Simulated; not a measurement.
C₆H₇N, charge -1, doublet (typed; the unrestricted solution is spin-contaminated), geometry from GFN2-xTB (a state made from the parent by changing its charge; the spin is typed, not shown lowest) (a gas-phase anion, which may not be bound at this level). Base run: MP2/6-31G run with an electronic-structure code.

Here is a job for the program.
Input:
```yaml
crystal:
  periodic: [false, false, false]
  atoms:
    - {symbol: N, position_ang: [2.30611278, -0.37368377, 0.31850955]}
    - {symbol: C, position_ang: [0.90316781, -0.14061152, 0.11221571]}
    - {symbol: C, position_ang: [0.35524328, 1.05773136, 0.53014933]}
    - {symbol: C, position_ang: [-1.07583796, 1.26684553, 0.37770631]}
    - {symbol: C, position_ang: [-1.84035512, 0.27071353, -0.19415680]}
    - {symbol: C, position_ang: [-1.29183375, -0.92008430, -0.62417739]}
    - {symbol: C, position_ang: [0.13891277, -1.13258749, -0.47328697]}
    - {symbol: H, position_ang: [2.67176231, -0.99965113, -0.39248319]}
    - {symbol: H, position_ang: [2.82005029, 0.50174578, 0.29534185]}
    - {symbol: H, position_ang: [0.97376850, 1.83035100, 0.97826414]}
    - {symbol: H, position_ang: [-1.51633033, 2.20195286, 0.71122039]}
    - {symbol: H, position_ang: [-2.91550490, 0.43071945, -0.31162941]}
    - {symbol: H, position_ang: [-1.90147736, -1.69761168, -1.07526134]}
    - {symbol: H, position_ang: [0.58915985, -2.06376258, -0.80572037]}
basis:
  gaussian:
    orbitals: 6-31G
total_charge: -1
magnetization: {spin_polarized: true, initial_magnetization: 1}
correlation: {method: mp2}
```

Variants of this job, named by their change:

```csv
change,ΔE vs base (kcal/mol),MP2 correlation (Eh),basis functions,core-seconds (rough)
base,0.000,-0.61404,77,6
"fitting = cc-pVTZ-JKFIT (mean field), cc-pVTZ-RIFIT (correlation)",0.052,-0.61402,77,5
electrons = outside_noble_gas,0.000,-0.61404,77,5
method = bccd_t,-49.91,-0.61404,77,60
lower_state_search = off,0.000,-0.61404,77,3
reference functional = pbe0,-13.76,-,77,10
electrons = all,(withheld),(withheld),77,6
method = ccsd_t,-49.79,-0.61404,77,60
method = ccsd,-35.21,-0.61404,77,60
method = rpa,-35.48,-,77,7
```

Task: Some entries are withheld; supply them.

Result: 
- electrons = all, ΔE vs base (kcal/mol): -5.97
- electrons = all, MP2 correlation (Eh): -0.62356

A gas-phase anion may not be bound at this level; its values then depend on the basis.
